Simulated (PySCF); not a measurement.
PySCF input:

```python
from pyscf import gto, scf, dft

mol = gto.M(
    atom='''
    Sr   -0.08053828   -0.54825205   -0.21537451
    Cl    1.80220743    1.00554733   -1.39944353
    Cl   -1.62218068    0.21995724    1.88086892
    ''',
    basis='def2-tzvpd',
    ecp='def2-tzvp',
    charge=-1,
    spin=1,
    verbose=4,
)

mf = dft.UKS(mol, xc='tpssh').density_fit(auxbasis='def2-universal-jkfit')
mf.grids.level = 3
mf.conv_tol = 1e-9
mf.max_cycle = 100
mf.max_memory = 1500
mf.kernel()
if not mf.converged:
    mf = mf.newton()
    mf.kernel(mf.make_rdm1())
for _ in range(2):
    mo, _, stable, _ = mf.stability(return_status=True)
    if stable:
        break
    mf.kernel(mf.make_rdm1(mo, mf.mo_occ))
mf.analyze()
```

**Question.** Which total energy does the run end on?

**Answer.** -951.38336 Eh (TPSSh/def2-TZVPD).
